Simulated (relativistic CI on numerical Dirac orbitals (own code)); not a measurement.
# Inner-shell lines of Tc²⁶⁺

Computed by Dirac-Coulomb-Breit CI, KLI orbitals optimised for each configuration, model QED, valence Slater integrals scaled by 0.85 (own radial code, finite nucleus).

Configuration list (outside the closed core 2s2 2p6): 1s²3s²3p⁵, 1s3s²3p⁶, 1s3s²3p⁵4p, 1s3s3p⁶4p, 1s²3s3p⁶. Levels of other configurations are missing.

The table holds the strongest lines. The upper levels have an inner-shell vacancy. Auger decay, open to those above the ionisation limit, is not computed, and radiative decays to configurations outside the model are missing too. Absolute energies can be off by a few tenths of a per cent, and at this charge the scaling can make term splittings too narrow, so close lines can change order. LS names give the leading component, which can be well under half, for lower levels too. Brackets number the levels in order of energy.

| E (eV) | Upper | Lower | A (s⁻¹) | gA (s⁻¹) |
| --- | --- | --- | --- | --- |
| 20817.9 | 1s3s²3p⁶ ²S1/2 [4] | 1s²3s²3p⁵ ²P°1/2 [2] | 3.67e+14 | 7.35e+14 |
| 20844.2 | 1s3s²3p⁶ ²S1/2 [4] | 1s²3s²3p⁵ ²P°3/2 [1] | 7.25e+14 | 1.45e+15 |
| 21532.7 | 1s3s3p⁶4p ⁴P°3/2 [24] | 1s²3s3p⁶ ²S1/2 [3] | 5.71e+13 | 2.29e+14 |
| 21537.0 | 1s3s²3p⁵4p ⁴D5/2 [6] | 1s²3s²3p⁵ ²P°3/2 [1] | 6.63e+13 | 3.98e+14 |
| 21540.2 | 1s3s²3p⁵4p ²S1/2 [7] | 1s²3s²3p⁵ ²P°3/2 [1] | 1.03e+14 | 2.06e+14 |
| 21540.8 | 1s3s²3p⁵4p ²D3/2 [8] | 1s²3s²3p⁵ ²P°3/2 [1] | 1.98e+13 | 7.93e+13 |
| 21540.9 | 1s3s²3p⁵4p ²D3/2 [17] | 1s²3s²3p⁵ ²P°1/2 [2] | 6.65e+13 | 2.66e+14 |
| 21542.6 | 1s3s3p⁶4p ²P°1/2 [26] | 1s²3s3p⁶ ²S1/2 [3] | 7.68e+13 | 1.54e+14 |
| 21543.7 | 1s3s3p⁶4p ²P°3/2 [27] | 1s²3s3p⁶ ²S1/2 [3] | 1.21e+14 | 4.85e+14 |
| 21544.7 | 1s3s3p⁶4p ²P°1/2 [28] | 1s²3s3p⁶ ²S1/2 [3] | 1.46e+14 | 2.92e+14 |
| 21547.1 | 1s3s²3p⁵4p ²P3/2 [10] | 1s²3s²3p⁵ ²P°3/2 [1] | 1.01e+14 | 4.02e+14 |
| 21548.2 | 1s3s²3p⁵4p ⁴P5/2 [11] | 1s²3s²3p⁵ ²P°3/2 [1] | 7.88e+13 | 4.73e+14 |
| 21548.8 | 1s3s²3p⁵4p ²P1/2 [12] | 1s²3s²3p⁵ ²P°3/2 [1] | 9.64e+13 | 1.93e+14 |
| 21549.0 | 1s3s²3p⁵4p ²S1/2 [18] | 1s²3s²3p⁵ ²P°1/2 [2] | 3.41e+13 | 6.83e+13 |
| 21550.7 | 1s3s²3p⁵4p ²D5/2 [13] | 1s²3s²3p⁵ ²P°3/2 [1] | 8.96e+13 | 5.38e+14 |
| 21551.9 | 1s3s²3p⁵4p ²P1/2 [21] | 1s²3s²3p⁵ ²P°1/2 [2] | 1.84e+14 | 3.67e+14 |
| 21552.2 | 1s3s²3p⁵4p ²P3/2 [14] | 1s²3s²3p⁵ ²P°3/2 [1] | 9.87e+13 | 3.95e+14 |
| 21552.4 | 1s3s²3p⁵4p ²D3/2 [22] | 1s²3s²3p⁵ ²P°1/2 [2] | 1.67e+14 | 6.67e+14 |
| 21552.6 | 1s3s3p⁶4p ²P°3/2 [29] | 1s²3s3p⁶ ²S1/2 [3] | 5.79e+13 | 2.32e+14 |
| 21556.6 | 1s3s²3p⁵4p ⁴P1/2 [15] | 1s²3s²3p⁵ ²P°3/2 [1] | 3.71e+13 | 7.42e+13 |

Cost: the calculation behind this took 0.22 s of wall time on one thread (processor not recorded).
